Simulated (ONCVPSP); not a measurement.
## PBE ONCV dataset for uranium, scalar-relativistic all-electron reference.

ONCVPSP 4.0.1 was run on this input:

```
# ATOM AND REFERENCE CONFIGURATION
# atsym  z   nc   nv     iexc    psfile
  U 92.00   13    5        4      upf
#
#   n    l    f
    1    0    2.00
    2    0    2.00
    2    1    6.00
    3    0    2.00
    3    1    6.00
    3    2   10.00
    4    0    2.00
    4    1    6.00
    4    2   10.00
    4    3   14.00
    5    0    2.00
    5    1    6.00
    5    2   10.00
    5    3    3.00
    6    0    2.00
    6    1    6.00
    6    2    1.50
    7    0    1.50
#
# PSEUDOPOTENTIAL AND OPTIMIZATION
# lmax
    3
#
#   l,   rc,      ep,       ncon, nbas, qcut
    0    2.05    0.00    3    6    5.30
    1    2.10    0.00    4    9    4.40
    2    3.50    0.00    4    9    5.00
    3    1.15    0.00    4    7    9.40
#
# LOCAL POTENTIAL
# lloc, lpopt,  rc(5),   dvloc0
    4    5    1.05   -1.00
#
# VANDERBILT-KLEINMAN-BYLANDER PROJECTORs
# l, nproj, debl
    0    2    2.60
    1    2    0.70
    2    2    3.00
    3    2    2.40
#
# MODEL CORE CHARGE
# icmod, fcfact, rcfact
    3    2.25    1.70
#
# LOG DERIVATIVE ANALYSIS
# epsh1, epsh2, depsh
   -3.00    5.00    0.02
#
# OUTPUT GRID
# rlmax, drl
    6.00    0.01
#
# TEST CONFIGURATIONS
# ncnf
    4
# nvcnf
#   n    l    f
    5
    5    3    3.00
    6    0    2.00
    6    1    6.00
    6    2    1.00
    7    0    2.00
#
    5
    5    3    3.00
    6    0    2.00
    6    1    6.00
    6    2    1.00
    7    0    1.00
#
    5
    5    3    3.00
    6    0    2.00
    6    1    6.00
    6    2    1.00
    7    0    0.00
#
    6
    5    3    3.00
    6    0    2.00
    6    1    6.00
    6    2    0.00
    7    0    2.00
    7    1    1.00
#
```

Command:

```bash
oncvpsp.x < U.dat > U.out
```

Resulting log (shortened: citation, most of the input echo, consistency checks and plot data are left out):

```
ONCVPSP  (Optimized Norm-Conservinng Vanderbilt PSeudopotential)
scalar-relativistic version 4.0.1

#   n    l    f        energy (Ha)
    1    0    2.00    -4.2669825E+03
    2    0    2.00    -7.9779642E+02
    2    1    6.00    -6.6230170E+02
    3    0    2.00    -2.0141751E+02
    3    1    6.00    -1.6382604E+02
    3    2   10.00    -1.3133872E+02
    4    0    2.00    -5.1318777E+01
    4    1    6.00    -3.9046606E+01
    4    2   10.00    -2.6734307E+01
    4    3   14.00    -1.3684095E+01
    5    0    2.00    -1.1387604E+01
    5    1    6.00    -7.5996278E+00
    5    2   10.00    -3.6215714E+00
    5    3    3.00    -1.0738693E-01
    6    0    2.00    -1.7421745E+00
    6    1    6.00    -8.3897585E-01
    6    2    1.50    -7.6622101E-02
    7    0    1.50    -1.4932995E-01

Reference configufation results
  iterations    30
  all-electron total energy (Ha)   -2.79790257D+04

Begin loop to  construct optimized pseudo wave functions
and semi-local pseudopoentials for all angular momenta

Calculating optimized projector #   1

 for l=   0

    Fraction of norm inside rc  0.889587
    Optimizing pswf for qcut=   5.30 a_B^-1,  ecut=  14.03 Ha
    Residual kinetic energy error=  2.53D-05 Ha

    Energy error per electron        Cutoff
         Ha          eV             Ha
         0.01000     0.27211        8.53
         0.00100     0.02721       10.82
         0.00010     0.00272       13.04
         0.00001     0.00027       24.54

Calculating optimized projector #   2

 for l=   0

    Fraction of norm inside rc  0.048609
    Optimizing pswf for qcut=   5.30 a_B^-1,  ecut=  14.03 Ha
    Residual kinetic energy error=  1.29D-05 Ha

    Energy error per electron        Cutoff
         Ha          eV             Ha
         0.01000     0.27211        6.79
         0.00100     0.02721       10.09
         0.00010     0.00272       12.30
         0.00001     0.00027       14.77

WARNING wellstate: negative energy specified for n= 7 l=  1
WARNING scattering state with energy  0.25000000
WARNING will be used for the first projector

   Wellstate for l =  1  n =  7
     eigenvalue =   0.2500
     asymptotic potential =   0.7500
     half-point radius =  4.6118

Calculating optimized projector #   1

 for l=   1

    Fraction of norm inside rc  0.714826
    Optimizing pswf for qcut=   4.40 a_B^-1,  ecut=   9.66 Ha
    Residual kinetic energy error=  9.21D-04 Ha

    Energy error per electron        Cutoff
         Ha          eV             Ha
         0.01000     0.27211        4.31
         0.00100     0.02721        9.62
         0.00010     0.00272       52.78
         0.00001     0.00027       64.29

Calculating optimized projector #   2

 for l=   1

    Fraction of norm inside rc  0.113181
    Optimizing pswf for qcut=   4.40 a_B^-1,  ecut=   9.66 Ha
    Residual kinetic energy error=  6.75D-04 Ha

    Energy error per electron        Cutoff
         Ha          eV             Ha
         0.01000     0.27211        3.72
         0.00100     0.02721        9.05
         0.00010     0.00272       17.69
         0.00001     0.00027       42.78

   Wellstate for l =  2  n = 10
     eigenvalue =   2.9234
     asymptotic potential =   3.4234
     half-point radius =  6.1311

Calculating optimized projector #   1

 for l=   2

    Fraction of norm inside rc  0.621743
    Optimizing pswf for qcut=   5.00 a_B^-1,  ecut=  12.50 Ha
    Residual kinetic energy error=  4.79D-10 Ha

    Energy error per electron        Cutoff
         Ha          eV             Ha
         0.01000     0.27211        3.43
         0.00100     0.02721        4.96
         0.00010     0.00272        6.34
         0.00001     0.00027        7.63

Calculating optimized projector #   2

 for l=   2

    Fraction of norm inside rc  0.168623
    Optimizing pswf for qcut=   5.00 a_B^-1,  ecut=  12.50 Ha
    Residual kinetic energy error=  2.13D-06 Ha

    Energy error per electron        Cutoff
         Ha          eV             Ha
         0.01000     0.27211        5.39
         0.00100     0.02721        6.79
         0.00010     0.00272        8.86
         0.00001     0.00027       10.52

   Wellstate for l =  3  n =  7
     eigenvalue =   2.2926
     asymptotic potential =   2.7926
     half-point radius =  3.7189

Calculating optimized projector #   1

 for l=   3

    Fraction of norm inside rc  0.370977
    Optimizing pswf for qcut=   9.39 a_B^-1,  ecut=  44.09 Ha
    Residual kinetic energy error=  8.31D-03 Ha

    Energy error per electron        Cutoff
         Ha          eV             Ha
         0.01000     0.27211       43.18
         0.00100     0.02721      120.83
         0.00010     0.00272      151.27
         0.00001     0.00027      197.04

Calculating optimized projector #   2

 for l=   3

    Fraction of norm inside rc  0.068861
    Optimizing pswf for qcut=   9.39 a_B^-1,  ecut=  44.09 Ha
    Residual kinetic energy error=  4.84D-03 Ha

    Energy error per electron        Cutoff
         Ha          eV             Ha
         0.01000     0.27211       40.52
         0.00100     0.02721       51.57
         0.00010     0.00272       90.05
         0.00001     0.00027      148.06

Construct Vanderbilt / Kleinmman-Bylander projectors

B matrix Hermiticity error, ll=   0
   1   2    1.5461E-04

  Orthonormal projector coefficients  1.5379E+01  1.2140E+00

B matrix Hermiticity error, ll=   1
   1   2    1.1817E-04

  Orthonormal projector coefficients  1.2197E+01  1.2947E+00

B matrix Hermiticity error, ll=   2
   1   2   -1.0395E-04

  Orthonormal projector coefficients  7.3811E+00  5.2176E-01

B matrix Hermiticity error, ll=   3
   1   2   -3.7324E-04

  Orthonormal projector coefficients -5.8574E+01  3.9346E+00

Model core correction analysis
  based on d2Exc/dn_idn_j

d2excae - all-electron derivatives

   -1.473445D-02   -1.595754D-02   -1.280911D-02   -5.332439D-03
   -2.955651D-03
   -1.595729D-02   -2.313350D-02   -1.829660D-02   -4.572373D-03
   -1.423387D-03
   -1.280884D-02   -1.829656D-02   -2.002735D-02   -9.131242D-03
   -3.047274D-03
   -5.332166D-03   -4.572243D-03   -9.131084D-03   -1.612388D-02
   -1.640049D-02
   -2.955001D-03   -1.423134D-03   -3.046362D-03   -1.639783D-02
   -2.302145D-02

d2excps - pseudofunction derivatives with no core correction

   -3.089757D-02   -2.761090D-02   -1.863547D-02   -6.229213D-03
   -4.060740D-03
   -2.761137D-02   -2.922206D-02   -2.134921D-02   -5.566649D-03
   -2.029917D-03
   -1.863594D-02   -2.134955D-02   -2.088535D-02   -9.434776D-03
   -3.399324D-03
   -6.229032D-03   -5.566608D-03   -9.434630D-03   -1.603378D-02
   -1.648499D-02
   -4.060240D-03   -2.029730D-03   -3.398398D-03   -1.648232D-02
   -2.309994D-02

rms 2nd derivative error    5.155337E-03

rmatch, rhocmatch    1.2292    4.6929

Teter function model core charge with specified parameters

d2excps - pseudofunction derivatives with core correction

   -1.990691D-02   -1.845300D-02   -1.356479D-02   -5.377450D-03
   -3.327816D-03
   -1.845300D-02   -2.041288D-02   -1.585811D-02   -4.620287D-03
   -1.518372D-03
   -1.356474D-02   -1.585811D-02   -1.668453D-02   -8.387015D-03
   -3.145093D-03
   -5.377270D-03   -4.620183D-03   -8.386895D-03   -1.542830D-02
   -1.623638D-02
   -3.327246D-03   -1.518158D-03   -3.144300D-03   -1.623365D-02
   -2.282139D-02

rms 2nd derivative error    1.706804E-03

Pseudoatom total energy  -51.881399

Diagnostic tests using Vanderbilt-Kleinman-Bylander pseudopotentials
  1 or more projectors used as specified by nproj input data

   l    rcore       rmatch      e in        delta e   norm test  slope test

   0   2.0561121   2.1185401  -1.7421745   0.0000176   1.0001544   1.0001653
   0   2.0561121   2.1185401  -0.1493300   0.0000023   1.0000374   1.0000358

   1   2.1059047   2.1698445  -0.8389758  -0.0000036   1.0001007   1.0001124
   1   2.1059047   2.1698445   0.2500000   0.0000015   1.0002505   1.0002505

   2   3.5016043   3.6079206  -0.0766221  -0.0000001   1.0000047   1.0000058
   2   3.5016043   3.6079206   2.9233779   0.0000209   1.0000545   1.0000545

   3   1.1509134   1.1858576  -0.1073869  -0.0002995   0.9998956   0.9972294
   3   1.1509134   1.1858576   2.2926131  -0.0014077   1.0011654   1.0011654

 Testing for bound ghosts
   n   l    E NL Schr. Eq   E Basis Diag.   E Cutoff

       0                      -14.013840     30.31  WARNING - GHOST(-)
   1   0       -1.742157       -1.742094     30.31
   2   0       -0.149328       -0.103802     30.31

       1                       -4.520823     89.15  WARNING - GHOST(-)
   2   1       -0.838979       -0.838927     89.15

   3   2       -0.076622       -0.076009     36.13

   4   3       -0.107686       -0.077968    222.69

 Testing for highly-localized positive-energy ghosts
       l    <radius>/rc     E Basis Diag.   E Cutoff

       0        0.994912        5.668238     30.31  WARNING - GHOST(+)

       2        0.255118        0.884211     36.13  WARNING - GHOST(+)

Test configuration 0

   n   l     f        eae           eps        diff
   1   0  2.0000-4266.98248578
   2   0  2.0000 -797.79642343
   2   1  6.0000 -662.30169881
   3   0  2.0000 -201.41750680
   3   1  6.0000 -163.82604176
   3   2 10.0000 -131.33871679
   4   0  2.0000  -51.31877738
   4   1  6.0000  -39.04660563
   4   2 10.0000  -26.73430710
   4   3 14.0000  -13.68409450
   5   0  2.0000  -11.38760386
   5   1  6.0000   -7.59962784
   5   2 10.0000   -3.62157143
   5   3  3.0000   -0.10738693   -0.10768642   -2.99D-04
   6   0  2.0000   -1.74217450   -1.74215690    1.76D-05
   6   1  6.0000   -0.83897585   -0.83897941   -3.56D-06
   6   2  1.5000   -0.07662210   -0.07662220   -9.89D-08
   7   0  1.5000   -0.14932995   -0.14932767    2.29D-06

    Total energies and differences
      AE_ref= -2.79790257D+04  AE_tst= -2.79790257D+04  dif=  0.00D+00
      PS_ref= -5.18813995D+01  PS_tst= -5.18813995D+01  dif= -1.99D-13
      PSP excitation error=  1.99D-13

Test configuration 1

   n   l     f        eae           eps        diff
   1   0  2.0000-4266.99739060
   2   0  2.0000 -797.81210092
   2   1  6.0000 -662.31737987
   3   0  2.0000 -201.43285150
   3   1  6.0000 -163.84138161
   3   2 10.0000 -131.35414117
   4   0  2.0000  -51.33406810
   4   1  6.0000  -39.06190904
   4   2 10.0000  -26.74963220
   4   3 14.0000  -13.69938642
   5   0  2.0000  -11.40296255
   5   1  6.0000   -7.61509105
   5   2 10.0000   -3.63739644
   5   3  3.0000   -0.12281280   -0.12275893    5.39D-05
   6   0  2.0000   -1.75877753   -1.75856055    2.17D-04
   6   1  6.0000   -0.85401921   -0.85435219   -3.33D-04
   6   2  1.0000   -0.08546533   -0.08575169   -2.86D-04
   7   0  2.0000   -0.15559177   -0.15549555    9.62D-05

    Total energies and differences
      AE_ref= -2.79790257D+04  AE_tst= -2.79790613D+04  dif= -3.57D-02
      PS_ref= -5.18813995D+01  PS_tst= -5.19170316D+01  dif= -3.56D-02
      PSP excitation error= -4.82D-05

Test configuration 2

   n   l     f        eae           eps        diff
   1   0  2.0000-4267.22104313
   2   0  2.0000 -798.03478132
   2   1  6.0000 -662.54008018
   3   0  2.0000 -201.65515105
   3   1  6.0000 -164.06368288
   3   2 10.0000 -131.57642469
   4   0  2.0000  -51.55645930
   4   1  6.0000  -39.28430099
   4   2 10.0000  -26.97200460
   4   3 14.0000  -13.92171809
   5   0  2.0000  -11.62527633
   5   1  6.0000   -7.83744214
   5   2 10.0000   -3.85978547
   5   3  3.0000   -0.34461621   -0.34478455   -1.68D-04
   6   0  2.0000   -1.98209116   -1.98188414    2.07D-04
   6   1  6.0000   -1.07717929   -1.07726773   -8.84D-05
   6   2  1.0000   -0.28935521   -0.28969367   -3.38D-04
   7   0  1.0000   -0.34140755   -0.34152919   -1.22D-04

    Total energies and differences
      AE_ref= -2.79790257D+04  AE_tst= -2.79788149D+04  dif=  2.11D-01
      PS_ref= -5.18813995D+01  PS_tst= -5.16704492D+01  dif=  2.11D-01
      PSP excitation error= -1.75D-04

Test configuration 3

   n   l     f        eae           eps        diff
   1   0  2.0000-4267.48099150
   2   0  2.0000 -798.29341720
   2   1  6.0000 -662.79873955
   3   0  2.0000 -201.91315867
   3   1  6.0000 -164.32168918
   3   2 10.0000 -131.83442462
   4   0  2.0000  -51.81452513
   4   1  6.0000  -39.54235726
   4   2 10.0000  -27.23002865
   4   3 14.0000  -14.17967858
   5   0  2.0000  -11.88304480
   5   1  6.0000   -8.09520317
   5   2 10.0000   -4.11751043
   5   3  3.0000   -0.60026365   -0.60114745   -8.84D-04
   6   0  2.0000   -2.24016461   -2.24034353   -1.79D-04
   6   1  6.0000   -1.33317638   -1.33334963   -1.73D-04
   6   2  1.0000   -0.52111479   -0.52201526   -9.00D-04

    Total energies and differences
      AE_ref= -2.79790257D+04  AE_tst= -2.79783721D+04  dif=  6.54D-01
      PS_ref= -5.18813995D+01  PS_tst= -5.12270136D+01  dif=  6.54D-01
      PSP excitation error= -8.56D-04

Test configuration 4

   n   l     f        eae           eps        diff
   1   0  2.0000-4267.08626848
   2   0  2.0000 -797.90237580
   2   1  6.0000 -662.40764772
   3   0  2.0000 -201.52212405
   3   1  6.0000 -163.93063803
   3   2 10.0000 -131.44360513
   4   0  2.0000  -51.42324864
   4   1  6.0000  -39.15111010
   4   2 10.0000  -26.83886988
   4   3 14.0000  -13.78851933
   5   0  2.0000  -11.49213075
   5   1  6.0000   -7.70445964
   5   2 10.0000   -3.72754006
   5   3  3.0000   -0.21096210   -0.21076483    1.97D-04
   6   0  2.0000   -1.85090677   -1.85076823    1.39D-04
   6   1  6.0000   -0.94132370   -0.94282414   -1.50D-03
   7   0  2.0000   -0.20150510   -0.20158832   -8.32D-05
   7   1  1.0000   -0.07196146   -0.07192961    3.18D-05

    Total energies and differences
      AE_ref= -2.79790257D+04  AE_tst= -2.79790028D+04  dif=  2.29D-02
      PS_ref= -5.18813995D+01  PS_tst= -5.18575826D+01  dif=  2.38D-02
      PSP excitation error= -9.20D-04
```

Note: ghosts flagged at negative energy: s at -381.3 eV, p at -123.0 eV; GHOST(+) flagged for d at 24.1 eV, s at 154.2 eV. A true bound ghost makes a file unfit for plane-wave use.

The run took about 7.1 s on one core of a shared server CPU.
